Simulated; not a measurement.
The mean radii <r> (bohr) of the occupied orbitals of an atom or ion are listed with their occupations. All-electron calculation, scalar-relativistic Kohn-Sham, LDA (Slater exchange, VWN5 correlation), spin-polarised, spherical densities, finite nucleus; Fermi nuclear charge, rms radius of each element as measured or else 0.836 A^(1/3) + 0.57 fm. Program: a radial shooting solver on a logarithmic mesh with Libxc functionals.

orbital  occ.      <r>
1s up       1  0.01458
1s down     1  0.01458
2s up       1  0.06124
2s down     1  0.06123
2p up       3  0.05640
2p down     3  0.05640
3s up       1   0.1568
3s down     1   0.1568
3p up       3   0.1595
3p down     3   0.1595
3d up       5   0.1445
3d down     5   0.1444
4s up       1   0.3200
4s down     1   0.3201
4p up       3   0.3347
4p down     3   0.3348
4d up       5   0.3340
4d down     2   0.3342

Name the element and its charge. Open shells, if any, are filled with parallel spins first.

Answer. Z = 88, radium, charge +45: Ra45+ in [Kr] 4d7. The 1s radius gives Z: for a bare nucleus <r> = (2 gamma + 1)/(2Z) with gamma = sqrt(1 - (Z/c)^2), 0.01439 bohr for Z = 88, and screening makes it slightly larger (0.01458 here). The occupations add up to 43, and the charge is Z minus that.

Time and hardware: the run behind this took 0.19 s (wall time) on one thread (processor not recorded).
